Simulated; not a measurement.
Results at the PBE0-D4/def2-TZVP geometry: LUMO energy (PBE0/def2-TZVPP) -0.53 eV; HOMO–LUMO gap (PBE/def2-TZVPP) 3.64 eV; HOMO–LUMO gap (ωB97M-V/def2-TZVPP) 9.78 eV.

Each molecule was computed in one conformer, which needn't be the lowest.

(1) Which molecule gave them?
A. `OC1CC[Se]1`
B. `C[SiH]1C[SiH2]C1`
C. `[AlH2][CH2]OCS`
D. `ClC1=NCO1`

Answers

(1) A. The others give `C[SiH]1C[SiH2]C1`: 0.38, 5.89, 11.55; `ClC1=NCO1`: -0.14, 5.72, 12.64; `[AlH2][CH2]OCS`: -1.43, 3.70, 9.55.

Wall-clock time of a run on species here: PBE0-D4/def2-TZVP vibrational analysis, 1.9 min. It ran on 2 threads of Arm Neoverse V1. Shared host; development build.
